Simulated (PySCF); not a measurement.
# How the method moves the HOMO and LUMO of `[CH3][Ge]([F])([F])[GeH3]`

CH₆F₂Ge₂.
Z-matrix (Å and degrees, PBE0-D3(BJ)/def2-SVP geometry), rows numbered from 1:
```
C 
Ge  1  1.9302
F   2  1.7429  1  107.41
F   2  1.7427  1  107.44  3  -110.88
Ge  2  2.4171  1  122.15  3   124.74
H   1  1.0993  2  110.10  3   174.27
H   1  1.0994  2  110.09  3   -65.39
H   1  1.0994  2  109.10  3    54.42
H   5  1.5374  2  109.08  1    59.08
H   5  1.5343  2  108.85  1   179.11
H   5  1.5370  2  109.38  1   -60.55
```

Basis pcSseg-1 throughout (PySCF), one geometry. Geometry: PBE0-D3(BJ)/def2-SVP; no solvent, vibrations or thermal averaging. The calculation is non-relativistic, for germanium too.

Question: How do the orbital energies, the gap and the dipole change with the method?

Answer: 
```tsv
method	kind	HOMO (eV)	LUMO (eV)	gap (eV)	μ (D)	SCF cycles
BLYP	GGA	-7.03	-0.79	6.24	2.98	13
PBE	GGA	-7.18	-0.87	6.31	2.99	13
OPBE	GGA	-7.19	-0.69	6.50	3.00	13
B97-D	GGA	-7.19	-0.80	6.39	3.05	13
KT2	GGA	-7.29	-1.06	6.23	3.02	13
KT3	GGA	-7.29	-0.90	6.39	3.00	13
BP86	GGA	-7.30	-0.98	6.33	3.01	13
LDA	LDA	-7.34	-1.11	6.23	3.13	13
B3LYP	global hybrid	-8.23	-0.26	7.97	3.19	12
B97-2	global hybrid	-8.24	-0.10	8.14	3.22	12
PBE0	global hybrid	-8.48	-0.08	8.40	3.23	11
mPW1PW91	global hybrid	-8.51	-0.09	8.42	3.25	11
BHandHLYP	global hybrid	-9.60	0.83	10.43	3.40	10
CAM-B3LYP	range-separated hybrid	-9.72	1.02	10.74	3.26	11
wB97X-D	range-separated hybrid	-10.26	1.67	11.94	3.28	12
LC-wPBE	range-separated hybrid	-11.01	2.15	13.16	3.25	12
HF	Hartree–Fock	-11.33	3.10	14.43	3.57	10
```

The HOMO spans 4.30 eV, from BLYP down to HF, and the gap runs from 6.23 eV (KT2) to 14.43 eV (HF). Over the methods BLYP (0 %), PBE (0 %), OPBE (0 %), B97-D (0 %), KT2 (0 %), KT3 (0 %), BP86 (0 %), LDA (0 %), B3LYP (20 %), B97-2 (21 %), PBE0 (25 %), mPW1PW91 (25 %), BHandHLYP (50 %), HF (100 %), a straight line through the gap against the share of exact exchange rises by 0.81 eV for each 10 % (correlation coefficient 0.999). The dipole ranges from 2.98 D (BLYP) to 3.57 D (HF). This basis has no diffuse functions.

Cost: 17 timed runs behind this (inputs of 11 atoms) took 17 to 35 s of wall time each (median 25 s), on one thread of Arm Neoverse V2. Of these: HF/pcSseg-1 NMR shielding, 17 s; mPW1PW91/pcSseg-1 NMR shielding, 21 s; PBE0/pcSseg-1 NMR shielding, 22 s; BP86/pcSseg-1 NMR shielding, 25 s; KT3/pcSseg-1 NMR shielding, 25 s; LC-wPBE/pcSseg-1 NMR shielding, 35 s. This isn't a like-for-like benchmark. The hosts were shared with other jobs.
